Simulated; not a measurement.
Pulling on the B1–Cl4 bond in BClH2 (SMILES BCl) (multiplicity 1 held, fragments rigid). Energies count from the point at 1.742 Å.
Geometry at that point (charge 0, multiplicity 1):
```xyz
4

B     -0.01675    -0.39901    -1.11834
H     -1.06560    -0.49000    -1.66306
H      1.01635    -0.68324    -1.62530
Cl     0.00782     0.18637     0.52236
```

Signs of static correlation in cc-pV(T+d)Z, with CASSCF(6,4), from runs.

```csv
R (Å),T1 of restricted CCSD,⟨S²⟩ of UHF,largest double amplitude of restricted CCSD,weight of the CASSCF reference in MRCISD,CASSCF natural occupations
1.394,0.009,0.000,0.040,0.905,2.00 2.00 1.99 0.01
1.568,0.011,0.000,0.038,0.904,2.00 1.99 1.99 0.01
1.742,0.012,0.000,0.034,0.903,2.00 2.00 1.99 0.02
1.916,0.013,0.000,0.036,0.902,2.00 2.00 1.98 0.02
2.091,0.014,0.000,0.046,0.901,2.00 2.00 1.97 0.03
2.352,0.017,0.000,0.088,0.901,2.00 2.00 1.94 0.06
2.613,…,0.097,0.127,0.901,2.00 2.00 1.90 0.10
3.049,0.040,0.769,…,0.902,2.00 2.00 1.77 0.23
3.484,0.071,0.945,0.308,0.903,2.00 2.00 1.54 0.46
4.007,0.125,0.998,0.533,0.904,2.00 2.00 1.28 0.72
4.704,0.190,1.011,0.914,0.904,2.00 2.00 1.10 0.90
5.575,0.223,1.013,1.189,0.904,2.00 2.00 1.03 0.97
```

Q: What belongs in the gaps?

A: 
- 2.613, T1 of restricted CCSD: 0.022
- 3.049, largest double amplitude of restricted CCSD: 0.199

Doubts at one or more of the structures used: active orbitals that take no part (SC-NEVPT2 on CASSCF(6,4)/cc-pV(T+d)Z); a restricted determinant that unrestricted orbitals would lower (R-CCSD(T)/cc-pV(T+d)Z); T1 above 0.05 (R-CCSD(T)/cc-pV(T+d)Z, U-CCSD(T)/cc-pV(T+d)Z); other coupled-cluster roots lie near (R-CCSD(T)/cc-pV(T+d)Z); a spin-contaminated determinant (U-CCSD(T)/cc-pV(T+d)Z); the program's own flag: other amplitudes (U-CCSD(T)/cc-pV(T+d)Z).
